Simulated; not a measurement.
Starting geometry of a relaxation: C2H4S2 (intended: SMILES C=CSS), positions of C1 and S4 exchanged.

```xyz
8

C      1.7103     1.2185    -0.8532
C     -0.1952    -0.4522     0.4312
S      0.8002     0.9058     1.0462
S     -1.4218    -0.2357    -0.0427
H     -1.8367     0.7669    -0.0694
H     -2.0177    -1.0652    -0.4090
H      0.2069    -1.4599     0.4556
H      2.7541     0.3217    -0.5587
```
Charge 0, spin multiplicity 1.

Calculation: B3LYP (VWN5)-D3(BJ)/def2-TZVP, restricted.

After 30 energy evaluations the energy has fallen by 311.4 kcal/mol and it ends as a complex of C2H2S + H2S (closest contact S3···H5 2.5 Å), SMILES C1=CS1.S. Against the start: No longer counted as bonds: C2–S4 (1.33 → 3.57 Å). Newly counted as bonds: C1–C2 (2.84 → 1.27 Å), C1–H8 (1.41 → 1.07 Å). The end point (C1): minimum of the loosely bound pieces.

Final geometry:
```xyz
8

C      1.4730     0.2985    -0.3489
C      1.0147    -0.4748     0.5490
S      0.7658     1.2962     1.0403
S     -2.5038    -0.2907    -0.0322
H     -1.5827     0.6251     0.3520
H     -1.9010    -0.4886    -1.2154
H      0.7905    -1.4435     0.9519
H      1.9436     0.4777    -1.2967
```

Another start of this set ends 61.3 kcal/mol lower at this level (CC(=S)S; Cs). Distances between the pieces and their soft modes are only loosely converged. Bonds are judged by distance (1.2 times the sum of covalent radii, 1.32 for bridging hydrogen, 1.5 where pieces are held stiffly; atoms across a flat four-ring of two O, N, S or halogen bridges, and doubly bridged s-block atoms, are not joined).
